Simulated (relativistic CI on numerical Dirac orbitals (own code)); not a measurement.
## Sensitivity of the levels of Bh X to α and to the nuclear radius

Method of calculation: Dirac-Coulomb-Breit CI, orbitals from a KLI potential per configuration, derivatives by finite differences, unscaled Slater integrals, QED left out (own radial code, finite nucleus).

Configurations in the expansion (outside the closed core [Xe] 4f14 5d10): 5f12 6s2 6p6, 5f14 6s2 6p4, 5f13 6s2 6p5, 5f13 6s2 6p4 6d, 5f14 6s 6p5, 5f14 6p6, 5f13 6s2 6p4 7s, 5f13 6s 6p6. Levels of other configurations are missing.

With x = (α/α₀)² − 1 an excitation energy changes as ω = ω₀ + qx; K = 2q/ω₀ is the relative enhancement. Terms are leading LS components, so labels can repeat. The field-shift factor is F = δν/δ⟨r²⟩ for the transition from the lowest level.

Lowest level 5f14 6s2 6p4 3P_2.

```
            Level  ω₀ (cm⁻¹)  q (cm⁻¹)  F (GHz/fm²)
5f14 6s2 6p4 1S_0      24571      3511        -19.1
5f13 6s2 6p5 3F_4      33574   -156200          113
5f13 6s2 6p5 1F_3      34608   -154300          111
5f13 6s2 6p5 3G_5      37542   -156200          113
5f13 6s2 6p5 1D_2      53266   -150300          109
5f13 6s2 6p5 3F_3      63286   -129700          129
5f13 6s2 6p5 3F_2      70756   -129900          129
5f13 6s2 6p5 3G_4      76451   -152600          142
5f13 6s2 6p5 3D_1      80358   -128100          130
5f12 6s2 6p6 3H_6      82067   -319600          231
5f12 6s2 6p6 3F_4      89831   -295800          218
5f12 6s2 6p6 1D_2     106482   -311600          230
5f12 6s2 6p6 3H_5     112972   -293300          247
5f12 6s2 6p6 3F_4     119210   -290300          246
5f12 6s2 6p6 3F_3     120838   -292200          248
5f12 6s2 6p6 3P_0     135196   -312500          238
5f12 6s2 6p6 3P_2     137269   -292900          251
5f12 6s2 6p6 1I_6     143664   -296500          252
5f12 6s2 6p6 3P_1     148126   -292000          249
5f12 6s2 6p6 3H_4     149080   -265300          263
5f12 6s2 6p6 1D_2     166385   -265900          261
5f12 6s2 6p6 1S_0     209895   -270800          266
5f14 6s2 6p4 3P_1     262394    485400         -687
```

At this charge transitions that keep the count of f electrons are usually good to a few per cent. Terms inside the open d or f shell come out 10 to 20 % too wide with unscaled integrals. Levels and lines within the n = 5 or 6 shells can be off by up to 10 % or somewhat more, and those that change n by about 2 %, since core polarisation is missing. Levels that differ in their count of f electrons can be misplaced by several ten thousand cm⁻¹, since the correlation energy of f electrons is missing or only estimated; rates across such gaps can be off by orders of magnitude. The computed lowest level isn't the tabulated ground level, which NIST ASD gives as 5f12 3H6; for such ions that label comes from theory and may be the wrong one.

(1) Which transition from the lowest level has the largest |K|?

## Answers

(1) 5f13 6s2 6p5 3F_4 at 33574 cm⁻¹, K = -9.31.
